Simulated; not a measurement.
The rhenium ion Re+, 74 electrons, occupied as [Xe] 4f14 5d4 6s1 6d1 (not the ground configuration).

Calculated with a radial shooting solver on a logarithmic mesh with Libxc functionals: scalar-relativistic Kohn-Sham, LDA (Slater exchange, Perdew-Wang correlation), spin-polarised, spherical densities, finite nucleus; open shells are filled with parallel spins first (spin-orbit coupling, left out, can overturn this in heavy ions); Fermi nuclear charge, rms radius 5.3698 fm.

Energy parts (eV):
| part | energy |
|---|---|
| total | -453862.50 |
| kinetic | 501229.35 |
| electron-nucleus | -1122490.57 |
| Hartree | 176116.76 |
| exchange-correlation | -8718.04 |

Orbitals (lengths in bohr, moments of r in powers of bohr; r(90%) holds 90 % of the orbital's charge):
1s up: occ. 1; eigenvalue (eV) -71591.35; r(90%) 0.0329; <r^4> 5.471e-07
1s down: occ. 1; eigenvalue (eV) -71591.33; r(90%) 0.0329; <r^4> 5.471e-07
2s up: occ. 1; eigenvalue (eV) -12426.91; r(90%) 0.118; <r^4> 0.00008186
2s down: occ. 1; eigenvalue (eV) -12426.68; r(90%) 0.118; <r^4> 0.00008186
2p up: occ. 3; eigenvalue (eV) -10854.27; r(90%) 0.111; <r^4> 0.00006459
2p down: occ. 3; eigenvalue (eV) -10854.08; r(90%) 0.111; <r^4> 0.00006459
3s up: occ. 1; eigenvalue (eV) -2887.823; r(90%) 0.290; <r^4> 0.003002
3s down: occ. 1; eigenvalue (eV) -2887.715; r(90%) 0.290; <r^4> 0.003002
3p up: occ. 3; eigenvalue (eV) -2423.893; r(90%) 0.296; <r^4> 0.003238
3p down: occ. 3; eigenvalue (eV) -2423.778; r(90%) 0.296; <r^4> 0.003238
3d up: occ. 5; eigenvalue (eV) -1896.065; r(90%) 0.278; <r^4> 0.002497
3d down: occ. 5; eigenvalue (eV) -1895.898; r(90%) 0.278; <r^4> 0.002497
4s up: occ. 1; eigenvalue (eV) -613.5599; r(90%) 0.633; <r^4> 0.06988
4s down: occ. 1; eigenvalue (eV) -613.3270; r(90%) 0.633; <r^4> 0.06985
4p up: occ. 3; eigenvalue (eV) -461.2559; r(90%) 0.681; <r^4> 0.09322
4p down: occ. 3; eigenvalue (eV) -461.0184; r(90%) 0.681; <r^4> 0.09310
4d up: occ. 5; eigenvalue (eV) -269.8938; r(90%) 0.750; <r^4> 0.1355
4d down: occ. 5; eigenvalue (eV) -269.6050; r(90%) 0.749; <r^4> 0.1349
4f up: occ. 7; eigenvalue (eV) -57.3957; r(90%) 0.958; <r^4> 0.4057
4f down: occ. 7; eigenvalue (eV) -56.8928; r(90%) 0.949; <r^4> 0.3862
5s up: occ. 1; eigenvalue (eV) -100.7958; r(90%) 1.49; <r^4> 2.126
5s down: occ. 1; eigenvalue (eV) -98.9275; r(90%) 1.48; <r^4> 2.070
5p up: occ. 3; eigenvalue (eV) -62.5745; r(90%) 1.75; <r^4> 4.093
5p down: occ. 3; eigenvalue (eV) -60.2041; r(90%) 1.74; <r^4> 3.958
5d up: occ. 4; eigenvalue (eV) -19.9134; r(90%) 2.67; <r^4> 21.86
5d down: occ. 0; eigenvalue (eV) -16.8748; r(90%) 2.69; <r^4> 23.20
5f up: occ. 0; eigenvalue (eV) -2.1954; r(90%) 11.2; <r^4> 6507
5f down: occ. 0; eigenvalue (eV) -1.6613; r(90%) 13.7; <r^4> 14980
6s up: occ. 1; eigenvalue (eV) -17.7069; r(90%) 3.83; <r^4> 92.60
6s down: occ. 0; eigenvalue (eV) -14.9591; r(90%) 3.99; <r^4> 109.2
6p up: occ. 0; eigenvalue (eV) -10.7014; r(90%) 4.96; <r^4> 257.1
6p down: occ. 0; eigenvalue (eV) -8.6167; r(90%) 5.36; <r^4> 348.6
6d up: occ. 1; eigenvalue (eV) -4.2984; r(90%) 8.49; <r^4> 2180
6d down: occ. 0; eigenvalue (eV) -3.3907; r(90%) 9.64; <r^4> 3605
7s up: occ. 0; eigenvalue (eV) -5.4150; r(90%) 8.66; <r^4> 2455
7s down: occ. 0; eigenvalue (eV) -4.5218; r(90%) 9.44; <r^4> 3432
7d up: occ. 0; eigenvalue (eV) -1.6361; r(90%) 16.9; <r^4> 35650
7d down: occ. 0; eigenvalue (eV) -1.3873; r(90%) 19.2; <r^4> 58830

The highest occupied level is 6d up at -4.298 eV. The configuration is held as typed, so some empty levels lie below it. The electron density at the nucleus is 1.642e+06 e/bohr^3 (large components only). The density falls to 0.001 e/bohr^3 at r = 4.64 bohr. Summed over all electrons, <r^2> = 83.77 bohr^2, which gives a Langevin (diamagnetic) susceptibility term of -66.3 x 10^-6 cm^3/mol. Spin moment in Bohr magnetons: 6.

The run behind this took 0.42 s of wall time on one thread (processor not recorded).
